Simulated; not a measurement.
Reactions of C2H8AlFSi (`C[CH2][Al]([F])[SiH3]`).

Gas-phase electronic energies from the program, PBE0-D4/def2-TZVP geometries. CBS: MP2 limit from def2 TZ/QZ plus the TZ coupled-cluster correction, frozen cores. This one scheme is used for every species. Functionals use def2-TZVPP. Elements past krypton have def2 core potentials. For Br, Sn outer-core shells are correlated without core-valence functions, which leaves a few kJ/mol of doubt a bond. Scalar relativity is left out up to krypton. One conformer a species, not always the lowest.

```csv
reaction,r2SCAN-D4 (kcal/mol),CCSD(T)/CBS(def2) (kcal/mol)
`C[CH2][Al]([F])[SiH3]` + H–F → `[F][Al]([F])[SiH3]` + ethane,-49.0,-48.0
`C[CH2][Al]([F])[SiH3]` + CH₃SH → `C[S][Al]([F])[SiH3]` + ethane,-30.3,-29.7
`C[CH2][Al]([F])[SiH3]` + `O[SiH2]C(F)Cl` → `O[SiH2]C([SiH3])Cl` + `C[CH2][Al]([F])[F]`,-63.8,-67.9
`C[CH2][Al]([F])[SiH3]` + `C[NH][SnH2][OH]` → `C[CH2][Al]([OH])[F]` + `C[NH][SnH2][SiH3]`,-32.6,-32.1
`C[CH2][Al]([F])[SiH3]` + HCl → `[F][Al]([SiH3])[Cl]` + ethane,-43.7,-43.0
`C[CH2][Al]([F])[SiH3]` + H–F → `C[CH2][Al]([F])[F]` + SiH₄,-44.4,-44.0
`C[CH2][Al]([F])[SiH3]` + H₂O → `[OH][Al]([F])[SiH3]` + ethane,-38.0,-36.9
`C[CH2][Al]([F])[SiH3]` → `[CH3][Al]([F])[CH2][SiH3]`,-16.6,-16.4
`C[CH2][Al]([F])[SiH3]` + HBr → `C[CH2][Al]([F])[Br]` + SiH₄,-39.1,-39.6
`C[CH2][Al]([F])[SiH3]` + `[OH][Al]([F])[F]` → `[F][Al]([F])[SiH3]` + `C[CH2][Al]([OH])[F]`,-4.4,-4.3
```

Largest T1 diagnostic: 0.014, for `[F][Al]([F])[SiH3]`.

Wall-clock times of runs on species here (2 to 13 atoms): PBE0-D4/def2-TZVPP single point (21 runs), 0.15 to 6.5 s each on 2 to 4 threads; CCSD(T)/def2-TZVPP single point (21 runs), 0.25 s to 6.4 min each on 2 to 4 threads, plus one NVIDIA H100 GPU for one of the runs. They ran on various AMD EPYC, Arm Neoverse and Intel Xeon processors (where recorded). Some hosts and some GPUs were shared, so the times are rough. The program was a development build.
